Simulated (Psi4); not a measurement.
Al2Cl4F2, singlet, geometry from GFN2-xTB (such geometries of metal compounds can be far from the true shape), with bond 4-1 at 1.3 times its length.

Here is a job for Psi4.
```
memory 2 GB

molecule {
0 1
Al    1.46419259   -0.01042958    0.00597718
Al   -1.46419259    0.01042958   -0.00597718
F     0.00824385    1.15836067    0.00177834
Cl    2.38710549   -0.02075502    2.45333513
Cl    2.18951229   -0.01271037   -1.87074682
F    -0.00824385   -1.15836067   -0.00177834
Cl   -2.18951229    0.01271037    1.87074682
Cl   -2.17412559    0.01837223   -1.88856022
}

set {
  basis sto-3g
}

energy('pbe')
print_variables()
```

Task: Give the total energy at the level PBE/STO-3G (Psi4).

Result: -2495.7405 Eh

Task: What number of basis functions does PBE/STO-3G give?

Result: 64

Task: What nuclear repulsion energy does PBE/STO-3G give?

Result: 908.2361 Eh

Task: Give the dipole moment at the level PBE/STO-3G.

Result: 1.92 D

Task: Roughly what does it cost on one core?

Result: around 11 core-seconds (rough).
